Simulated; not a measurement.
Consider the redistribution: `F[C@H]1C[C@@H]1[ZnH]` + `B[S][AlH2]` → `B[S][ZnH]` + `F[C@H]1C[C@@H]1[AlH2]`.

Program: an electronic-structure code. Geometries: PBE0-D4/def2-TZVP. ΔE: electronic, gas phase. CBS: MP2 limit from def2 TZ/QZ plus the TZ coupled-cluster correction, frozen cores. Functionals use def2-TZVPP. HSE06 is defined as in plane-wave codes. Scalar relativity is left out up to krypton.

`F[C@H]1C[C@@H]1[ZnH]`:

Cartesian coordinates in Å:
```
F 1.677 1.510 -0.265
C 0.994 0.401 0.155
C -0.244 0.627 0.926
C -0.307 0.100 -0.509
Zn -0.885 -1.676 -0.994
H 1.689 -0.385 0.431
H -0.476 -0.028 1.759
H -0.522 1.663 1.080
H -0.579 0.884 -1.212
H -1.348 -3.095 -1.371
```

`B[S][AlH2]`:

Cartesian coordinates in Å:
```
B -0.944 -0.760 -0.957
S 0.564 -1.222 -0.117
Al 0.981 0.665 0.943
H -1.418 0.328 -0.833
H -1.457 -1.586 -1.648
H -0.007 1.883 0.770
H 2.280 0.693 1.843
```

`B[S][ZnH]`:

Cartesian coordinates in Å:
```
B -0.709 -0.693 0.633
S 0.245 0.634 1.328
Zn 1.015 1.053 -0.675
H -1.402 -1.348 1.351
H -0.677 -0.953 -0.544
H 1.527 1.308 -2.093
```

`F[C@H]1C[C@@H]1[AlH2]`:

```xyz
11

F     1.146   -0.160    2.139
C     0.931    0.028    0.803
C     0.557   -1.146    0.006
C    -0.487   -0.060    0.321
Al   -1.167    1.105   -1.062
H     1.611    0.776    0.407
H     0.457   -2.080    0.546
H     0.942   -1.240   -1.003
H    -1.159   -0.362    1.120
H    -2.682    1.574   -1.086
H    -0.147    1.564   -2.192
```

```csv
level,ΔE (kJ/mol),difference from CCSD(T)/CBS
BLYP-D4,-8.3,4.5
r2SCANh-D4,-14.6,-1.8
revPBE,-9.3,3.5
BLYP,-8.0,4.8
HSE06,-12.7,0.1
BHLYP,-13.8,-1.0
CCSD(T)/def2-SVP,-10.8,2.0
HF/def2-TZVPP,-18.8,-6.0
MP2/def2-QZVPP,-8.5,4.3
CCSD/CBS(def2),-13.5,-0.7
CCSD(T)/CBS,-12.8,0
```

Problem. What do rigid-rotor, harmonic-oscillator terms from PBE0-D4/def2-TZVP frequencies (298.15 K, 1 bar) make of the CCSD(T)/CBS value? (Estimate.)

Solution. The program gave: ΔZPE = -1.1 kJ/mol, ΔH = -13.4 kJ/mol, ΔS = 7 J/(mol·K), ΔG = -15.4 kJ/mol.

Largest T1 diagnostic among the species: 0.017.

From BLYP to BHLYP (50 % exact exchange), in def2-TZVPP and without D4, ΔE moves by −5.8 kJ/mol. Leaving LDA and LC-ωPBE aside and taking each functional with its dispersion term where it has one, the values, not all of them listed here, spread over 7.3 kJ/mol, from B97M-V to BLYP-D4. In def2-TZVPP, CCSD(T) changes the Hartree–Fock value by +9.4 kJ/mol (the triples alone add +0.6 kJ/mol) and MP2 changes it by +12.7 kJ/mol.

CCSD(T)/CBS has its own doubt, a few kJ/mol, so smaller differences from it don't rank the levels.

Wall-clock times of runs on species here (6 to 11 atoms): BLYP-D4/def2-TZVPP single point (4 runs), 1.2 to 2.1 s each; LC-wPBE/def2-TZVPP single point (4 runs), 1.8 to 2.5 s each; r2SCANh-D4/def2-TZVPP single point (4 runs), 2.9 to 4.6 s each; B97M-V/def2-TZVPP single point (4 runs), 5.5 to 8.5 s each; PBE0-D4/def2-TZVP relaxation (4 runs), 15 to 28 s each; PBE0-D4/def2-TZVP vibrational analysis (4 runs), 59 s to 2.4 min each. They ran on 2 to 4 threads of various AMD EPYC, Arm Neoverse and Intel Xeon processors (where recorded). Some hosts were shared, so the times are rough. The program was a development build.
